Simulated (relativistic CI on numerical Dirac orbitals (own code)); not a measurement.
## Radial parameters of Bh II

These numbers are calculated, not measured: Dirac-Coulomb-Breit CI, KLI orbitals optimised for each configuration, a model potential for QED, valence Slater integrals scaled by 0.85, P86 correlation energy added to each configuration (own radial code, finite nucleus).

Slater integrals F^k, G^k are unscaled and averaged over j, outside the closed core [Rn] 5f14; ζ comes from projecting the Hamiltonian with its Breit term on Σ l·s of the shell.

- 6d4 7s2: F^2(6d,6d) = 50143, F^4(6d,6d) = 33129, ζ(6d) = 4525.5 cm⁻¹; <r>(6d) = 2.072, <r^2>(6d) = 5.016 (bohr units).
- 6d5 7s: F^2(6d,6d) = 49210, F^4(6d,6d) = 32445, ζ(6d) = 4234.4, G^2(6d,7s) = 30561 cm⁻¹; <r>(6d) = 2.106, <r^2>(6d) = 5.192, <r>(7s) = 2.74, <r^2>(7s) = 8.431 (bohr units).
- 6d6: F^2(6d,6d) = 48226, F^4(6d,6d) = 31725, ζ(6d) = 3956 cm⁻¹; <r>(6d) = 2.142, <r^2>(6d) = 5.39 (bohr units).

(1) Give the Racah parameters of the d shell in 6d4 7s2.

In this model ζ of a weakly bound d, f or g electron outside closed shells comes out too small, for d by up to a factor of two or three and at times with the wrong sign; that of an outer p electron is too small as well.

For a near-neutral ion this model can misplace configurations by up to about 10,000 cm⁻¹ (more where the count of f electrons changes) and terms by 10 to 25 % of their spread. Rates follow the energies as ν³ (E1, M1) or ν⁵ (E2), so they and the lifetimes can be off by large factors. The fine structure of a lone outer electron comes out too small, for d and f at times inverted, and misplaced configurations move strength between like terms.

Averages of the first 10 configurations, taken without configuration mixing, which lowers the lowest level and can move excited configurations by several eV; other configurations of the list can lie among them:

```csv
Configuration,Parity,States,Average energy above the lowest level (eV)
6d4 7s2,even,210,4.6
6d5 7s,even,504,6.0
6d6,even,210,8.5
6d4 7s 7p,odd,2520,11.3
6d3 7s2 7p,odd,720,10.6
6d5 7p,odd,1512,13.2
6d4 7s 7d,even,4200,16.9
6d3 7s2 6f,odd,1680,18.6
6d3 7s2 8s,even,240,15.3
6d4 7s 8s,even,840,15.5
```

## Answers

(1) B = F²/49 − 5F⁴/441 = 648 cm⁻¹ and C = 35F⁴/441 = 2629 cm⁻¹; values fitted to spectra at such low charge are typically 15 to 30 % smaller.

The run behind this took 2.2 s on one thread of Intel Xeon 6975P-C (Granite Rapids). The host was shared, so the time is rough.
